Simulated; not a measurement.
All-electron atom: the tin ion Sn4+ in [Kr] 4d10 (the NIST ground configuration).

Calculated with a radial shooting solver on a logarithmic mesh with Libxc functionals: Dirac Kohn-Sham, LDA (Slater exchange, VWN5 correlation), spin-unpolarised, spherical densities, finite nucleus; Fermi nuclear charge, rms radius 4.6519 fm.

Energy parts (hartree):
total: -6170.05401
kinetic: 6494.82396
electron-nucleus: -14910.07807
Hartree: 2403.88065
exchange-correlation: -158.68055

Orbitals (lengths in bohr, moments of r in powers of bohr; <r^-3> diverges for s and p1/2):
| orbital | occ. | eigenvalue (hartree) | <r^2> | <r> | <r^-3> |
|---|---|---|---|---|---|
| 1s1/2 | 2 | -1065.828 | 0.001145 | 0.02908 | - |
| 2s1/2 | 2 | -162.2267 | 0.01854 | 0.1252 | - |
| 2p1/2 | 2 | -151.7289 | 0.01377 | 0.1058 | - |
| 2p3/2 | 4 | -143.2648 | 0.01508 | 0.1112 | 4297 |
| 3s1/2 | 2 | -32.55765 | 0.1320 | 0.3396 | - |
| 3p1/2 | 2 | -28.28468 | 0.1268 | 0.3302 | - |
| 3p3/2 | 4 | -26.73932 | 0.1354 | 0.3415 | 799.5 |
| 3d3/2 | 4 | -19.15440 | 0.1162 | 0.3127 | 125.7 |
| 3d5/2 | 6 | -18.83505 | 0.1187 | 0.3163 | 117.3 |
| 4s1/2 | 2 | -6.47267 | 0.7567 | 0.8175 | - |
| 4p1/2 | 2 | -5.04701 | 0.8514 | 0.8631 | - |
| 4p3/2 | 4 | -4.76466 | 0.9107 | 0.8928 | 146.0 |
| 4d3/2 | 4 | -2.51911 | 1.328 | 1.063 | 16.13 |
| 4d5/2 | 6 | -2.47912 | 1.359 | 1.075 | 14.90 |
| 4f5/2 | 0 | -0.64616 | 9.688 | 2.848 | 0.2739 |
| 4f7/2 | 0 | -0.64571 | 9.716 | 2.853 | 0.2702 |
| 5s1/2 | 0 | -1.71481 | 4.537 | 2.015 | - |
| 5p1/2 | 0 | -1.36610 | 5.731 | 2.262 | - |
| 5p3/2 | 0 | -1.32560 | 6.040 | 2.323 | 21.22 |
| 5d3/2 | 0 | -0.84023 | 10.59 | 3.065 | 2.174 |
| 5d5/2 | 0 | -0.83481 | 10.74 | 3.086 | 2.041 |

The highest occupied level is 4d5/2 at -67.460 eV. The density falls to 0.001 e/bohr^3 at r = 2.77 bohr. For comparison, the ionisation energy in NIST's Atomic Spectra Database is 77.03 eV (measured). In exact Kohn-Sham theory the highest level is minus the ionisation energy, but local and semilocal functionals leave it too shallow, through self-interaction and a potential that decays too fast; potentials with the right tail come closer.

Timing: the calculation behind this took 0.12 s of wall time on one thread of Arm Neoverse V2. The host was shared with other jobs.
